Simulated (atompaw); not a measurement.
Lu (Z = 71): PAW (atompaw) pseudisation with PBEsol, scalar-relativistic reference atom.

```json
{"Element": "lutetium (Lu)", "Generator": "atompaw 4.2.0.5", "Type": "PAW", "Functional": "PBEsol", "Relativity": "scalar-relativistic", "Frozen core": "[Kr] 4d10", "Valence charge": "25", "Reference configuration": "4f14 5s2 5p6 5d1 6s1 6p0 (charge +1)", "Partial waves": "5s (bound): rc 2.15 bohr; 6s (bound): rc 2.35 bohr; 5p (bound): rc 2.20 bohr; 6p (bound, empty): rc 2.70 bohr; 5d (bound): rc 2.45 bohr; 5d channel at 0.1 Ry: rc 2.70 bohr; 4f (bound): rc 1.10 bohr; 4f channel at -0.75 Ry: rc 1.10 bohr", "Local potential": "bessel scheme, radius 2.05 bohr", "Core correction": "smooth core density matched at 1.65 bohr", "Augmentation charge": "sinc compensation charge, radius 2.35 bohr; PAW radius 2.70 bohr; waves and projectors: custom rrkj gramschmidtortho"}
```

All-electron outer shells of the reference configuration (PBEsol, scalar-relativistic, ld1.x):

```json
{"shell": "4p", "level (eV)": "-364.55", "outermost node (bohr)": "0.25", "outermost maximum (bohr)": "0.47"}
{"shell": "4d", "level (eV)": "-198.50", "outermost node (bohr)": "0.23", "outermost maximum (bohr)": "0.48"}
{"shell": "5s", "level (eV)": "-67.83", "outermost node (bohr)": "0.57", "outermost maximum (bohr)": "1.04"}
{"shell": "5p", "level (eV)": "-38.42", "outermost node (bohr)": "0.61", "outermost maximum (bohr)": "1.19"}
{"shell": "4f", "level (eV)": "-16.38", "outermost node (bohr)": "–", "outermost maximum (bohr)": "0.47"}
{"shell": "6s", "level (eV)": "-10.23", "outermost node (bohr)": "1.41", "outermost maximum (bohr)": "2.93"}
{"shell": "5d", "level (eV)": "-7.90", "outermost node (bohr)": "0.68", "outermost maximum (bohr)": "1.80"}
{"shell": "6p", "level (eV)": "-5.99", "outermost node (bohr)": "1.71", "outermost maximum (bohr)": "3.81"}
```

Q: Does the generator finish with these settings?

A: Yes, a potential is produced.

Q: Estimate the cutoffs (Ry, on a coarse ladder) from which the occupation-weighted sum of valence levels, in a spherical-Bessel basis at the reference potential, stays within 10 and 1 mRy of its value at 400 Ry.

A: 180 Ry and 260 Ry.

Q: Does the potential have ghost states?

A: No extra level below or beside the all-electron valence levels (s, p, d, f tested).

Q: Is the overlap operator S = 1 + Σ q|β⟩⟨β| positive definite (Bessel basis up to 400 Ry)?

A: Yes: its lowest eigenvalue is 0.13 (s channel).

Q: Which valence shell sets the plane-wave cutoff?

A: 4f: its level needs 160 Ry to come within 1 mRy, against 18 Ry for 6s.

Timing: the atompaw run behind this needed 27 s of wall time on one thread (processor not recorded).
